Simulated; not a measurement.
Total energies of (Et2Ga-mu-NMe2)2 (C₁₂H₃₂Ga₂N₂) from the program at PBE0-D4/def2-TZVP, gas phase (1 Eh = 27.2114 eV = 2625.5 kJ/mol). The reference geometry is relaxed at r2SCAN-D4/def2-SVP.

```tsv
state	geometry	energy (Eh)
charge 0 singlet	reference	-4434.86079
charge 1 doublet	reference	-4434.57265
free Ga atom (doublet)	–	-1924.55212
free C atom (triplet)	–	-37.80537
free N atom (quartet)	–	-54.54382
free H atom (doublet)	–	-0.50104
```

Single mean-field runs in def2-TZVP are fitted with def2-universal-jkfit.

Q: Work out the vertical ionisation energy to the doublet.

A: E(charge 1 doublet) − E(charge 0 singlet) = -4434.57265 − (-4434.86079) = 0.28814 Eh = 7.84 eV. For comparison, −ε of the highest occupied level is 6.49 eV at this level, 1.35 eV less.

Q: What is the binding energy per atom against free atoms?

A: Atoms: 2 × (-1924.55212) + 12 × (-37.80537) + 2 × (-54.54382) + 32 × (-0.50104) = -4427.88960 Eh. Binding: -4427.88960 − (-4434.86079) = 6.97119 Eh = 189.70 eV, or 3.95 eV for each of 48 atoms (no zero-point energy, no counterpoise term).

Timing: of two timed runs behind this (PBE0-D4/def2-TZVP single point; inputs of 48 atoms), the shorter took 11 s of wall time and the longer 21 s, on one NVIDIA H100 GPU, with 2 threads of AMD EPYC 7R13. The hosts and some GPUs were shared, and the program was a development build.
